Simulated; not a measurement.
Task: All-electron atom: No XLIV in [Kr] 4d10 4f13. Calculated with a radial shooting solver on a logarithmic mesh with Libxc functionals: scalar-relativistic Kohn-Sham, exchange-only LDA, spin-polarised, spherical densities, point nucleus; open shells are filled with parallel spins first (spin-orbit coupling, left out, can overturn this in heavy ions). Some entries of the table are withheld. Estimate them.

orbital  occ.  eigenvalue (eV)  <r^2> (bohr^2)
1s down     1        -152019.3       0.0001916
1s up       1        -152019.3       0.0001916
2s up       1        -30926.56        0.002823
2s down     1        -30926.46        0.002823
2p up       3        -24881.16        0.002704
2p down     3        -24881.07        0.002704
3s up       1        -9219.501         0.01810
3s down     1        -9217.956         0.01810
3p up       3        -7578.935         0.02039
3p down     3        -7577.238         0.02039
3d up       5        -6401.754         0.01711
3d down     5        -6400.385         0.01711
4s up       1        -3571.572         0.07970
4s down     1        -3569.310         0.07972
4p up       3        -3026.272             (1)
4p down     3        -3024.198             (2)
4d up       5        -2571.222             (3)
4d down     5        -2569.186             (4)
4f up       7        -2128.954         0.08885
4f down     6        -2126.610         0.08893

Result: 
(1) 4p up <r^2> (bohr^2): 0.09494
(2) 4p down <r^2> (bohr^2): 0.09498
(3) 4d up <r^2> (bohr^2): 0.09990
(4) 4d down <r^2> (bohr^2): 0.09996

Time and hardware: the calculation behind this took 0.24 s of wall time on one thread (processor not recorded).
